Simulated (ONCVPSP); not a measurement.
PBE ONCV dataset for Pa, scalar-relativistic all-electron reference.

ONCVPSP 4.0.1 was run on this input:

```
# ATOM AND REFERENCE CONFIGURATION
# atsym  z   nc   nv     iexc    psfile
  Pa 91.00   13    5        4      upf
#
#   n    l    f
    1    0    2.00
    2    0    2.00
    2    1    6.00
    3    0    2.00
    3    1    6.00
    3    2   10.00
    4    0    2.00
    4    1    6.00
    4    2   10.00
    4    3   14.00
    5    0    2.00
    5    1    6.00
    5    2   10.00
    5    3    2.00
    6    0    2.00
    6    1    6.00
    6    2    1.00
    7    0    1.50
#
# PSEUDOPOTENTIAL AND OPTIMIZATION
# lmax
    3
#
#   l,   rc,      ep,       ncon, nbas, qcut
    0    2.70    0.00    5    9    4.70
    1    2.60    0.00    4    8    6.40
    2    4.00    0.00    3    7    3.20
    3    1.65    0.00    3    8   11.10
#
# LOCAL POTENTIAL
# lloc, lpopt,  rc(5),   dvloc0
    4    1    1.65    0.00
#
# VANDERBILT-KLEINMAN-BYLANDER PROJECTORs
# l, nproj, debl
    0    2    3.40
    1    3    3.60
    2    1    0.40
    3    2    3.20
#
# MODEL CORE CHARGE
# icmod, fcfact, rcfact
    3    3.00    1.65
#
# LOG DERIVATIVE ANALYSIS
# epsh1, epsh2, depsh
   -3.00    5.00    0.02
#
# OUTPUT GRID
# rlmax, drl
    6.00    0.01
#
# TEST CONFIGURATIONS
# ncnf
    4
# nvcnf
#   n    l    f
    5
    5    3    2.00
    6    0    2.00
    6    1    6.00
    6    2    1.00
    7    0    2.00
#
    5
    5    3    2.00
    6    0    2.00
    6    1    6.00
    6    2    1.00
    7    0    1.00
#
    5
    5    3    2.00
    6    0    2.00
    6    1    6.00
    6    2    1.00
    7    0    0.00
#
    5
    5    3    2.00
    6    0    2.00
    6    1    6.00
    6    2    1.50
    7    0    1.50
#
```

Command:

```bash
oncvpsp.x < Pa.dat > Pa.out
```

Resulting log (shortened: citation, most of the input echo, consistency checks and plot data are left out):

```
ONCVPSP  (Optimized Norm-Conservinng Vanderbilt PSeudopotential)
scalar-relativistic version 4.0.1

#   n    l    f        energy (Ha)
    1    0    2.00    -4.1547900E+03
    2    0    2.00    -7.7365877E+02
    2    1    6.00    -6.4471209E+02
    3    0    2.00    -1.9465100E+02
    3    1    6.00    -1.5877359E+02
    3    2   10.00    -1.2723133E+02
    4    0    2.00    -4.9304018E+01
    4    1    6.00    -3.7585746E+01
    4    2   10.00    -2.5646006E+01
    4    3   14.00    -1.2925215E+01
    5    0    2.00    -1.0932419E+01
    5    1    6.00    -7.3408426E+00
    5    2   10.00    -3.5258706E+00
    5    3    2.00    -1.9020769E-01
    6    0    2.00    -1.7832020E+00
    6    1    6.00    -9.2798195E-01
    6    2    1.00    -1.8318257E-01
    7    0    1.50    -2.4135643E-01

Reference configufation results
  iterations    27
  all-electron total energy (Ha)   -2.72058139D+04

Begin loop to  construct optimized pseudo wave functions
and semi-local pseudopoentials for all angular momenta

Calculating optimized projector #   1

 for l=   0

    Fraction of norm inside rc  0.981723
    Optimizing pswf for qcut=   4.69 a_B^-1,  ecut=  11.01 Ha
    Residual kinetic energy error=  1.67D-05 Ha

    Energy error per electron        Cutoff
         Ha          eV             Ha
         0.01000     0.27211        5.97
         0.00100     0.02721        8.21
         0.00010     0.00272        9.71
         0.00001     0.00027       14.34

Calculating optimized projector #   2

 for l=   0

    Fraction of norm inside rc  0.140848
    Optimizing pswf for qcut=   4.69 a_B^-1,  ecut=  11.01 Ha
    Residual kinetic energy error=  1.98D-05 Ha

    Energy error per electron        Cutoff
         Ha          eV             Ha
         0.01000     0.27211        4.79
         0.00100     0.02721        7.90
         0.00010     0.00272        9.75
         0.00001     0.00027       13.37

   Wellstate for l =  1  n =  9
     eigenvalue =   2.6720
     asymptotic potential =   3.1720
     half-point radius =  4.4882

   Wellstate for l =  1  n = 11
     eigenvalue =   6.2720
     asymptotic potential =   6.7720
     half-point radius =  4.5356

Calculating optimized projector #   1

 for l=   1

    Fraction of norm inside rc  0.882478
    Optimizing pswf for qcut=   6.41 a_B^-1,  ecut=  20.51 Ha
    Residual kinetic energy error=  1.40D-08 Ha

    Energy error per electron        Cutoff
         Ha          eV             Ha
         0.01000     0.27211        7.09
         0.00100     0.02721       10.83
         0.00010     0.00272       13.47
         0.00001     0.00027       15.53

Calculating optimized projector #   2

 for l=   1

    Fraction of norm inside rc  0.159711
    Optimizing pswf for qcut=   6.41 a_B^-1,  ecut=  20.51 Ha
    Residual kinetic energy error=  3.08D-07 Ha

    Energy error per electron        Cutoff
         Ha          eV             Ha
         0.01000     0.27211       10.45
         0.00100     0.02721       14.28
         0.00010     0.00272       16.58
         0.00001     0.00027       18.47

Calculating optimized projector #   3

 for l=   1

    Fraction of norm inside rc  0.099653
    Optimizing pswf for qcut=   6.41 a_B^-1,  ecut=  20.51 Ha
    Residual kinetic energy error=  7.48D-05 Ha

    Energy error per electron        Cutoff
         Ha          eV             Ha
         0.01000     0.27211       13.54
         0.00100     0.02721       16.87
         0.00010     0.00272       20.27
         0.00001     0.00027       35.63

Calculating optimized projector #   1

 for l=   2

    Fraction of norm inside rc  0.782334
    Optimizing pswf for qcut=   3.20 a_B^-1,  ecut=   5.13 Ha
    Residual kinetic energy error=  6.01D-06 Ha

    Energy error per electron        Cutoff
         Ha          eV             Ha
         0.01000     0.27211        2.73
         0.00100     0.02721        3.59
         0.00010     0.00272        4.37
         0.00001     0.00027        5.55

   Wellstate for l =  3  n =  7
     eigenvalue =   3.0098
     asymptotic potential =   3.5098
     half-point radius =  3.1544

Calculating optimized projector #   1

 for l=   3

    Fraction of norm inside rc  0.631319
    Optimizing pswf for qcut=  11.10 a_B^-1,  ecut=  61.65 Ha
    Residual kinetic energy error=  4.85D-08 Ha

    Energy error per electron        Cutoff
         Ha          eV             Ha
         0.01000     0.27211       34.18
         0.00100     0.02721       41.75
         0.00010     0.00272       47.72
         0.00001     0.00027       52.68

Calculating optimized projector #   2

 for l=   3

    Fraction of norm inside rc  0.113785
    Optimizing pswf for qcut=  11.10 a_B^-1,  ecut=  61.65 Ha
    Residual kinetic energy error=  3.61D-07 Ha

    Energy error per electron        Cutoff
         Ha          eV             Ha
         0.01000     0.27211       36.27
         0.00100     0.02721       44.35
         0.00010     0.00272       50.76
         0.00001     0.00027       55.74

Construct Vanderbilt / Kleinmman-Bylander projectors

B matrix Hermiticity error, ll=   0
   1   2    1.4972E-04

  Orthonormal projector coefficients  5.6850E+00  9.6756E-01

B matrix Hermiticity error, ll=   1
   1   2    3.1734E-04
   1   3    5.3572E-04
   2   3   -2.2567E-04

  Orthonormal projector coefficients  8.0110E+00  1.9026E+00  2.4551E-01

B matrix Hermiticity error, ll=   3
   1   2   -4.6868E-04

  Orthonormal projector coefficients -8.1041E+00 -1.9936E+00

Model core correction analysis
  based on d2Exc/dn_idn_j

d2excae - all-electron derivatives

   -1.455675D-02   -1.614791D-02   -1.339871D-02   -6.616925D-03
   -3.808443D-03
   -1.614764D-02   -2.343467D-02   -1.866768D-02   -5.346698D-03
   -1.699513D-03
   -1.339838D-02   -1.866762D-02   -2.045152D-02   -1.050938D-02
   -3.577662D-03
   -6.616509D-03   -5.346462D-03   -1.050908D-02   -1.797002D-02
   -1.765963D-02
   -3.807381D-03   -1.699055D-03   -3.576129D-03   -1.765696D-02
   -2.567730D-02

d2excps - pseudofunction derivatives with no core correction

   -3.088571D-02   -2.917449D-02   -1.975068D-02   -7.321604D-03
   -5.117278D-03
   -2.917345D-02   -3.361981D-02   -2.162240D-02   -5.711636D-03
   -2.982459D-03
   -1.975133D-02   -2.162296D-02   -2.192558D-02   -1.061480D-02
   -3.935503D-03
   -7.321240D-03   -5.711415D-03   -1.061440D-02   -1.871126D-02
   -1.808033D-02
   -5.116461D-03   -2.982307D-03   -3.933938D-03   -1.807770D-02
   -2.581061D-02

rms 2nd derivative error    5.724540E-03

rmatch, rhocmatch    1.2804    3.8680

Teter function model core charge with specified parameters

d2excps - pseudofunction derivatives with core correction

   -1.829101D-02   -1.798349D-02   -1.364120D-02   -6.323787D-03
   -4.120079D-03
   -1.798351D-02   -1.947455D-02   -1.510087D-02   -4.715423D-03
   -1.801844D-03
   -1.364113D-02   -1.510080D-02   -1.683703D-02   -9.384831D-03
   -3.590183D-03
   -6.323536D-03   -4.715200D-03   -9.384620D-03   -1.781368D-02
   -1.769075D-02
   -4.119166D-03   -1.801458D-03   -3.588855D-03   -1.768791D-02
   -2.532023D-02

rms 2nd derivative error    1.776072E-03

Pseudoatom total energy  -43.598946

Diagnostic tests using Vanderbilt-Kleinman-Bylander pseudopotentials
  1 or more projectors used as specified by nproj input data

   l    rcore       rmatch      e in        delta e   norm test  slope test

   0   2.7046083   2.7867260  -1.7832020   0.0000007   1.0001357   1.0001248
   0   2.7046083   2.7867260  -0.2413564   0.0000006   1.0000227   1.0000187

   1   2.6092548   2.6884774  -0.9279820  -0.0000006   1.0000705   1.0000738
   1   2.6092548   2.6884774   2.6720180   0.0000133   1.0002063   1.0002063
   1   2.6092548   2.6884774   6.2720180   0.0001917   1.0003313   1.0003313

   2   4.0139420   4.1358140  -0.1831826  -0.0000084   0.9999922   0.9999414

   3   1.6560367   1.7063175  -0.1902077   0.0000037   1.0001292   1.0000963
   3   1.6560367   1.7063175   3.0097923   0.0000865   1.0003355   1.0003355

 Testing for bound ghosts
   n   l    E NL Schr. Eq   E Basis Diag.   E Cutoff

   1   0       -1.783201       -1.783201     48.13
   2   0       -0.241356       -0.236126     48.13

   2   1       -0.927983       -0.927981     58.24

   3   2       -0.183191       -0.183130     11.46

   4   3       -0.190204       -0.185655    141.63

 Testing for highly-localized positive-energy ghosts
       l    <radius>/rc     E Basis Diag.   E Cutoff

       0        0.493444        2.014950     48.13  WARNING - GHOST(+)

       1        0.574191        9.916016     58.24  WARNING - GHOST(+)

Test configuration 0

   n   l     f        eae           eps        diff
   1   0  2.0000-4154.79002422
   2   0  2.0000 -773.65876746
   2   1  6.0000 -644.71208863
   3   0  2.0000 -194.65100103
   3   1  6.0000 -158.77359153
   3   2 10.0000 -127.23133000
   4   0  2.0000  -49.30401843
   4   1  6.0000  -37.58574606
   4   2 10.0000  -25.64600606
   4   3 14.0000  -12.92521539
   5   0  2.0000  -10.93241889
   5   1  6.0000   -7.34084264
   5   2 10.0000   -3.52587060
   5   3  2.0000   -0.19020769   -0.19020395    3.74D-06
   6   0  2.0000   -1.78320204   -1.78320139    6.55D-07
   6   1  6.0000   -0.92798195   -0.92798256   -6.04D-07
   6   2  1.0000   -0.18318257   -0.18319099   -8.42D-06
   7   0  1.5000   -0.24135643   -0.24135579    6.34D-07

    Total energies and differences
      AE_ref= -2.72058139D+04  AE_tst= -2.72058139D+04  dif=  0.00D+00
      PS_ref= -4.35989459D+01  PS_tst= -4.35989459D+01  dif=  1.92D-13
      PSP excitation error= -1.92D-13

Test configuration 1

   n   l     f        eae           eps        diff
   1   0  2.0000-4154.68530992
   2   0  2.0000 -773.55449101
   2   1  6.0000 -644.60780147
   3   0  2.0000 -194.54688727
   3   1  6.0000 -158.66947650
   3   2 10.0000 -127.12722405
   4   0  2.0000  -49.19985823
   4   1  6.0000  -37.48158467
   4   2 10.0000  -25.54185322
   4   3 14.0000  -12.82108057
   5   0  2.0000  -10.82828321
   5   1  6.0000   -7.23668636
   5   2 10.0000   -3.42168886
   5   3  2.0000   -0.08632579   -0.08600883    3.17D-04
   6   0  2.0000   -1.67849623   -1.67821851    2.78D-04
   6   1  6.0000   -0.82314797   -0.82318443   -3.65D-05
   6   2  1.0000   -0.08694001   -0.08698212   -4.21D-05
   7   0  2.0000   -0.15294154   -0.15286799    7.36D-05

    Total energies and differences
      AE_ref= -2.72058139D+04  AE_tst= -2.72059121D+04  dif= -9.83D-02
      PS_ref= -4.35989459D+01  PS_tst= -4.36972416D+01  dif= -9.83D-02
      PSP excitation error=  3.60D-05

Test configuration 2

   n   l     f        eae           eps        diff
   1   0  2.0000-4154.90484182
   2   0  2.0000 -773.77307623
   2   1  6.0000 -644.82640850
   3   0  2.0000 -194.76509858
   3   1  6.0000 -158.88768961
   3   2 10.0000 -127.34542134
   4   0  2.0000  -49.41815197
   4   1  6.0000  -37.69987797
   4   2 10.0000  -25.76012630
   4   3 14.0000  -13.03931303
   5   0  2.0000  -11.04646966
   5   1  6.0000   -7.45489924
   5   2 10.0000   -3.63992666
   5   3  2.0000   -0.30351934   -0.30399153   -4.72D-04
   6   0  2.0000   -1.89764800   -1.89807802   -4.30D-04
   6   1  6.0000   -1.04214808   -1.04219992   -5.18D-05
   6   2  1.0000   -0.28714305   -0.28715835   -1.53D-05
   7   0  1.0000   -0.33524932   -0.33546850   -2.19D-04

    Total energies and differences
      AE_ref= -2.72058139D+04  AE_tst= -2.72056700D+04  dif=  1.44D-01
      PS_ref= -4.35989459D+01  PS_tst= -4.34549541D+01  dif=  1.44D-01
      PSP excitation error= -1.23D-04

Test configuration 3

   n   l     f        eae           eps        diff
   1   0  2.0000-4155.16060262
   2   0  2.0000 -774.02761036
   2   1  6.0000 -645.08096444
   3   0  2.0000 -195.01908054
   3   1  6.0000 -159.14167013
   3   2 10.0000 -127.59939485
   4   0  2.0000  -49.67216155
   4   1  6.0000  -37.95387320
   4   2 10.0000  -26.01408743
   4   3 14.0000  -13.29321723
   5   0  2.0000  -11.30010344
   5   1  6.0000   -7.70848227
   5   2 10.0000   -3.89339336
   5   3  2.0000   -0.55399868   -0.55623262   -2.23D-03
   6   0  2.0000   -2.15114601   -2.15320954   -2.06D-03
   6   1  6.0000   -1.29344653   -1.29413883   -6.92D-04
   6   2  1.0000   -0.51443198   -0.51475952   -3.28D-04

    Total energies and differences
      AE_ref= -2.72058139D+04  AE_tst= -2.72052355D+04  dif=  5.78D-01
      PS_ref= -4.35989459D+01  PS_tst= -4.30194515D+01  dif=  5.79D-01
      PSP excitation error= -1.07D-03

Test configuration 4

   n   l     f        eae           eps        diff
   1   0  2.0000-4154.67049509
   2   0  2.0000 -773.53890423
   2   1  6.0000 -644.59221305
   3   0  2.0000 -194.53161599
   3   1  6.0000 -158.65420989
   3   2 10.0000 -127.11187418
   4   0  2.0000  -49.18465282
   4   1  6.0000  -37.46636876
   4   2 10.0000  -25.52661656
   4   3 14.0000  -12.80587407
   5   0  2.0000  -10.81304310
   5   1  6.0000   -7.22135668
   5   2 10.0000   -3.40601208
   5   3  2.0000   -0.07136326   -0.07215822   -7.95D-04
   6   0  2.0000   -1.66215463   -1.66331981   -1.17D-03
   6   1  6.0000   -0.80838376   -0.80855843   -1.75D-04
   6   2  1.5000   -0.07818265   -0.07813577    4.69D-05
   7   0  1.5000   -0.14668085   -0.14667701    3.84D-06

    Total energies and differences
      AE_ref= -2.72058139D+04  AE_tst= -2.72058785D+04  dif= -6.47D-02
      PS_ref= -4.35989459D+01  PS_tst= -4.36636194D+01  dif= -6.47D-02
      PSP excitation error=  7.68D-06
```

The run took about 7.3 s on one core of a shared server CPU.
